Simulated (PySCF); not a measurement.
All values below come from ωB97X-D3(BJ)/def2-TZVP // PBE0-D3(BJ)/def2-TZVP (PySCF 2.14.0).

```python
import json, numpy as np
from pyscf import gto, dft
from fastk import lowrank_exchange
atoms = """
C     -1.328890     0.010133     0.002790
C     -0.030143    -0.007377    -0.002121
C      1.267434    -0.068687    -0.022665
F      2.046337     0.967040     0.331377
H     -1.893559     0.321975    -0.871250
H     -1.895048    -0.280409     0.883192
H      1.833869    -0.942673    -0.321322
"""
def scf(charge, spin, dm0=None):
    mol = gto.M(atom=atoms, basis='def2-tzvp', ecp={}, charge=charge, spin=spin, verbose=4, max_memory=5040)
    mf = dft.KS(mol, xc='wb97x-d3bj').density_fit(auxbasis="def2-universal-jkfit")
    mf.grids.level = 3
    mf.conv_tol = 1e-8
    mf.max_cycle = 60
    mf.kernel(dm0)
    if not mf.converged:
        mf = mf.newton().run(mf.mo_coeff, mf.mo_occ).undo_soscf()
    return mf
mf = scf(0, 0)
lowrank_exchange(mf)  # same exchange matrices as the stock routine, built faster for response steps
e, occ = np.ravel(mf.mo_energy), np.ravel(mf.mo_occ)
ev = 27.211386245988
occupied, empty = np.sort(e[occ > 0]) * ev, np.sort(e[occ == 0]) * ev
print("highest occupied levels (eV):", np.round(occupied[-6:], 3))
print("lowest empty levels (eV):", np.round(empty[:6], 3))
res = dict(converged=bool(mf.converged), energy=mf.e_tot, dispersion=float(mf.get_dispersion()) if mf.do_disp() else 0.0, nlc=bool(mf.do_nlc()), nao=mf.mol.nao, cycles=mf.cycles,
           occupied=occupied[-8:].tolist(), empty=empty[:8].tolist(), dipole=mf.dip_moment().tolist(), s2=float(mf.spin_square()[0]),
           mulliken=mf.mulliken_pop(verbose=3)[1].tolist(), meta_lowdin=mf.mulliken_meta(verbose=3)[1].tolist())
mf.grids = dft.gen_grid.Grids(mf.mol).set(level=1).build()  # coarser grid for the response steps
for singlet, n in ((True, 6), (False, 3)):
    td = mf.TDA(); td.singlet = singlet; td.nstates = n; td.conv_tol = 1e-4; td.kernel(); td.analyze(verbose=3)
    res["singlets" if singlet else "triplets"] = dict(e=(td.e * ev).tolist(), converged=np.ravel(td.converged).tolist(), f=td.oscillator_strength().tolist() if singlet else None)
dm = mf.make_rdm1()
res["vertical"] = []
for charge, spin in [(1, 1)]:
    ion = scf(charge, spin, np.array([dm / 2, dm / 2]) if dm.ndim == 2 else dm.sum(0))
    res["vertical"].append(dict(charge=charge, spin=spin, energy=ion.e_tot, converged=bool(ion.converged), s2=float(ion.spin_square()[0]), homo=float(np.ravel(ion.mo_energy)[np.ravel(ion.mo_occ) > 0].max() * ev)))
json.dump(res, open("result.json", "w"))
```

Output (fastk is a local helper that only speeds up exchange builds; the second block of atomic charges is the meta-Löwdin one):

```
nuclear repulsion = 99.769052850447
number of shells = 56
number of NR pGTOs = 208
number of NR cGTOs = 142
basis = def2-tzvp
ecp = {}

******** <class 'pyscf.df.df_jk.DFRKS'> ********
method = DFRKS
initial guess = minao
damping factor = 0
level_shift factor = 0
DIIS = <class 'pyscf.scf.diis.CDIIS'>
diis_start_cycle = 1
diis_space = 8
diis_damp = 0
SCF conv_tol = 1e-08
SCF conv_tol_grad = None
SCF max_cycles = 60
direct_scf = False
XC library pyscf.dft.libxc version 7.1.2
    S. Lehtola, C. Steigemann, M. J. T. Oliveira, and M. A. L. Marques,  SoftwareX 7, 1–5 (2018)
XC functionals = wb97x-d3bj
    N. Mardirossian and M. Head-Gordon,  Phys. Chem. Chem. Phys. 16, 9904–9924 (2014)
radial grids:
    Treutler-Ahlrichs [JCP 102, 346 (1995); DOI:10.1063/1.469408] (M4) radial grids

becke partition: Becke, JCP 88, 2547 (1988); DOI:10.1063/1.454033
grids dens level: 3
symmetrized grids: False
small_rho_cutoff = 0
Initial guess from minao.
tot grids = 86040
******** <class 'pyscf.df.df.DF'> ********
auxbasis = def2-universal-jkfit
Create RSH-DF object <pyscf.df.df.DF object at 0x11cb2f583710> for omega=0.3
******** <class 'pyscf.df.df.DF'> ********
auxbasis = auxmol.basis = def2-universal-jkfit
Calc dispersion correction with DFTD3.
Parameters: xc=wb97x, version=d3bj, atm=False
init E= -216.583734869601
  HOMO = -0.262507204053236  LUMO = -0.0420815706960624  gap/eV = 5.99809
cycle= 1 E= -215.984551121695  delta_E= 0.599  |g|= 0.47  |ddm|=  2.1
  HOMO = -0.356563354887594  LUMO = 0.0556050262900314  gap/eV = 11.21567
cycle= 2 E= -215.993196148653  delta_E= -0.00865  |g|= 0.491  |ddm|= 0.717
  HOMO = -0.363693869235544  LUMO = 0.0548939321845161  gap/eV = 11.39035
cycle= 3 E= -216.027420419183  delta_E= -0.0342  |g|= 0.0399  |ddm|= 0.379
  HOMO = -0.364211134395742  LUMO = 0.0569854960388909  gap/eV = 11.46134
cycle= 4 E= -216.027726833563  delta_E= -0.000306  |g|= 0.0187  |ddm|= 0.0517
  HOMO = -0.363713912246162  LUMO = 0.0584851964750825  gap/eV = 11.48862
cycle= 5 E= -216.027802356894  delta_E= -7.55e-05  |g|= 0.0072  |ddm|= 0.0204
  HOMO = -0.364042898232356  LUMO = 0.0580807217020123  gap/eV = 11.48657
cycle= 6 E= -216.027814060108  delta_E= -1.17e-05  |g|= 0.000673  |ddm|= 0.00663
  HOMO = -0.364012401068056  LUMO = 0.0581583272777166  gap/eV = 11.48785
cycle= 7 E= -216.027814352472  delta_E= -2.92e-07  |g|= 0.000261  |ddm|= 0.00198
  HOMO = -0.364050744561411  LUMO = 0.058109009119466  gap/eV = 11.48755
cycle= 8 E= -216.027814377746  delta_E= -2.53e-08  |g|= 0.000101  |ddm|= 0.000529
  HOMO = -0.364057320346205  LUMO = 0.0581157638942713  gap/eV = 11.48791
cycle= 9 E= -216.02781438122  delta_E= -3.47e-09  |g|= 3.74e-05  |ddm|= 0.0002
  HOMO = -0.364047313324576  LUMO = 0.0581169671609523  gap/eV = 11.48768
Extra cycle  E= -216.027814381455  delta_E= -2.35e-10  |g|= 3.34e-05  |ddm|= 7.29e-05
converged SCF energy = -216.027814381455
highest occupied levels (eV): [-16.547 -16.057 -15.352 -13.613 -10.915  -9.906]
lowest empty levels (eV): [1.581 2.643 3.817 4.416 5.444 5.869]
Calc dispersion correction with DFTD3.
Parameters: xc=wb97x, version=d3bj, atm=False
Dipole moment(X, Y, Z, Debye): -1.23035, -1.14429, -0.39198
 ** Mulliken atomic charges  **
charge of    0C =     -0.22333
charge of    1C =     -0.05531
charge of    2C =      0.03969
charge of    3F =     -0.18733
charge of    4H =      0.14817
charge of    5H =      0.14816
charge of    6H =      0.12995
 ** Mulliken atomic charges  **
charge of    0C =     -0.24246
charge of    1C =     -0.03303
charge of    2C =      0.12799
charge of    3F =     -0.26988
charge of    4H =      0.14132
charge of    5H =      0.14131
charge of    6H =      0.13476
tot grids = 28256

******** <class 'pyscf.tdscf.rks.TDA'> for <class 'pyscf.df.df_jk.DFRKS'> ********
nstates = 6 singlet
deg_eia_thresh = 1.000e-03
wfnsym = None
conv_tol = 0.0001
eigh lindep = 1e-12
eigh level_shift = 0
eigh max_cycle = 100

Excitation energies (eV)
[5.11033281 7.12714693 7.80512733 8.60892351 8.62162284 9.20880359]

** Singlet excitation energies and oscillator strengths **
Excited State   1:      5.11033 eV    242.61 nm  f=0.0009
Excited State   2:      7.12715 eV    173.96 nm  f=0.0003
Excited State   3:      7.80513 eV    158.85 nm  f=0.0031
Excited State   4:      8.60892 eV    144.02 nm  f=1.5524
Excited State   5:      8.62162 eV    143.81 nm  f=0.0167
Excited State   6:      9.20880 eV    134.64 nm  f=0.0636

******** <class 'pyscf.tdscf.rks.TDA'> for <class 'pyscf.df.df_jk.DFRKS'> ********
nstates = 3 triplet
deg_eia_thresh = 1.000e-03
wfnsym = None
conv_tol = 0.0001
eigh lindep = 1e-12
eigh level_shift = 0
eigh max_cycle = 100

Excitation energies (eV)
[4.59447691 4.71306341 4.87515218]

** Triplet excitation energies and oscillator strengths **
Excited State   1:      4.59448 eV    269.85 nm  f=0.0000
Excited State   2:      4.71306 eV    263.06 nm  f=0.0000
Excited State   3:      4.87515 eV    254.32 nm  f=0.0000

nuclear repulsion = 99.769052850447
number of shells = 56
number of NR pGTOs = 208
number of NR cGTOs = 142
basis = def2-tzvp
ecp = {}

******** <class 'pyscf.df.df_jk.DFUKS'> ********
method = DFUKS
initial guess = minao
damping factor = 0
level_shift factor = 0
DIIS = <class 'pyscf.scf.diis.CDIIS'>
diis_start_cycle = 1
diis_space = 8
diis_damp = 0
SCF conv_tol = 1e-08
SCF conv_tol_grad = None
SCF max_cycles = 60
direct_scf = False
number electrons alpha = 15  beta = 14
XC library pyscf.dft.libxc version 7.1.2
    S. Lehtola, C. Steigemann, M. J. T. Oliveira, and M. A. L. Marques,  SoftwareX 7, 1–5 (2018)
XC functionals = wb97x-d3bj
    N. Mardirossian and M. Head-Gordon,  Phys. Chem. Chem. Phys. 16, 9904–9924 (2014)
radial grids:
    Treutler-Ahlrichs [JCP 102, 346 (1995); DOI:10.1063/1.469408] (M4) radial grids

becke partition: Becke, JCP 88, 2547 (1988); DOI:10.1063/1.454033
grids dens level: 3
symmetrized grids: False
small_rho_cutoff = 0
tot grids = 86040
******** <class 'pyscf.df.df.DF'> ********
auxbasis = def2-universal-jkfit
Create RSH-DF object <pyscf.df.df.DF object at 0x11cb07090f10> for omega=0.3
******** <class 'pyscf.df.df.DF'> ********
auxbasis = auxmol.basis = def2-universal-jkfit
Calc dispersion correction with DFTD3.
Parameters: xc=wb97x, version=d3bj, atm=False
init E= -216.027814381455
  alpha nocc = 15  HOMO = -0.364055876952083  LUMO = 0.0581167053661673
  beta  nocc = 14  HOMO = -0.401125375911192  LUMO = -0.364055876952083

WARN: HOMO -0.364055876952083 >= LUMO -0.364055876952083

cycle= 1 E= -215.615316698208  delta_E= 0.412  |g|= 0.265  |ddm|= 0.471
  alpha nocc = 15  HOMO = -0.725227942435799  LUMO = -0.248279759454178
  beta  nocc = 14  HOMO = -0.720327052471706  LUMO = -0.461076141865792
  HOMO = -0.720327052472  LUMO = -0.461076141866  gap/eV = 7.05458
cycle= 2 E= -215.639403266686  delta_E= -0.0241  |g|= 0.219  |ddm|= 0.535
  alpha nocc = 15  HOMO = -0.679428821776092  LUMO = -0.209700715027299
  beta  nocc = 14  HOMO = -0.675516626170971  LUMO = -0.384883065128673
  HOMO = -0.675516626171  LUMO = -0.384883065129  gap/eV = 7.90854
cycle= 3 E= -215.661088132221  delta_E= -0.0217  |g|= 0.047  |ddm|= 0.148
  alpha nocc = 15  HOMO = -0.669112773918583  LUMO = -0.196687572439313
  beta  nocc = 14  HOMO = -0.66502869901019  LUMO = -0.374265545389303
  HOMO = -0.66502869901  LUMO = -0.374265545389  gap/eV = 7.91207
cycle= 4 E= -215.662139762526  delta_E= -0.00105  |g|= 0.0163  |ddm|= 0.0348
  alpha nocc = 15  HOMO = -0.667559187436405  LUMO = -0.194447026230527
  beta  nocc = 14  HOMO = -0.663504384995985  LUMO = -0.36840478945264
  HOMO = -0.663504384996  LUMO = -0.368404789453  gap/eV = 8.03007
cycle= 5 E= -215.662373390774  delta_E= -0.000234  |g|= 0.00837  |ddm|= 0.0203
  alpha nocc = 15  HOMO = -0.668372484077609  LUMO = -0.195095550682677
  beta  nocc = 14  HOMO = -0.664322869555019  LUMO = -0.367744470890479
  HOMO = -0.664322869555  LUMO = -0.36774447089  gap/eV = 8.07031
cycle= 6 E= -215.662427791408  delta_E= -5.44e-05  |g|= 0.0033  |ddm|= 0.00669
  alpha nocc = 15  HOMO = -0.668512192745863  LUMO = -0.195260334994558
  beta  nocc = 14  HOMO = -0.664406003005794  LUMO = -0.367148893051731
  HOMO = -0.664406003006  LUMO = -0.367148893052  gap/eV = 8.08878
cycle= 7 E= -215.662458343931  delta_E= -3.06e-05  |g|= 0.00131  |ddm|= 0.00619
  alpha nocc = 15  HOMO = -0.668613883237385  LUMO = -0.195349978796695
  beta  nocc = 14  HOMO = -0.664464702719378  LUMO = -0.366998951915672
  HOMO = -0.664464702719  LUMO = -0.366998951916  gap/eV = 8.09446
cycle= 8 E= -215.662465574272  delta_E= -7.23e-06  |g|= 0.000678  |ddm|= 0.00337
  alpha nocc = 15  HOMO = -0.668711530008283  LUMO = -0.195417292757199
  beta  nocc = 14  HOMO = -0.664534864780851  LUMO = -0.366976489835494
  HOMO = -0.664534864781  LUMO = -0.366976489835  gap/eV = 8.09698
cycle= 9 E= -215.662467630148  delta_E= -2.06e-06  |g|= 0.000449  |ddm|= 0.00172
  alpha nocc = 15  HOMO = -0.668647300794137  LUMO = -0.195397377937979
  beta  nocc = 14  HOMO = -0.6644495601602  LUMO = -0.366977502565522
  HOMO = -0.66444956016  LUMO = -0.366977502566  gap/eV = 8.09463
cycle= 10 E= -215.662468577935  delta_E= -9.48e-07  |g|= 0.000255  |ddm|= 0.00125
  alpha nocc = 15  HOMO = -0.668668052294068  LUMO = -0.195419316889556
  beta  nocc = 14  HOMO = -0.664456976926903  LUMO = -0.366963081206954
  HOMO = -0.664456976927  LUMO = -0.366963081207  gap/eV = 8.09522
cycle= 11 E= -215.662468973481  delta_E= -3.96e-07  |g|= 9.85e-05  |ddm|= 0.00107
  alpha nocc = 15  HOMO = -0.668653513047426  LUMO = -0.195419022285943
  beta  nocc = 14  HOMO = -0.664440772316446  LUMO = -0.366951041393754
  HOMO = -0.664440772316  LUMO = -0.366951041394  gap/eV = 8.09511
cycle= 12 E= -215.662469017837  delta_E= -4.44e-08  |g|= 3.22e-05  |ddm|= 0.00039
  alpha nocc = 15  HOMO = -0.668662915726879  LUMO = -0.19542866386422
  beta  nocc = 14  HOMO = -0.664450666978283  LUMO = -0.366963423846038
  HOMO = -0.664450666978  LUMO = -0.366963423846  gap/eV = 8.09504
cycle= 13 E= -215.662469019998  delta_E= -2.16e-09  |g|= 1.84e-05  |ddm|= 7.78e-05
  alpha nocc = 15  HOMO = -0.668660789247836  LUMO = -0.19542827642346
  beta  nocc = 14  HOMO = -0.66444965742528  LUMO = -0.366958013966112
  HOMO = -0.664449657425  LUMO = -0.366958013966  gap/eV = 8.09516
Extra cycle  E= -215.662469020152  delta_E= -1.54e-10  |g|= 1.79e-05  |ddm|= 2.57e-05
converged SCF energy = -215.662469020152  <S^2> = 0.75400993  2S+1 = 2.0040059
```

Cost: roughly 90 core-seconds.
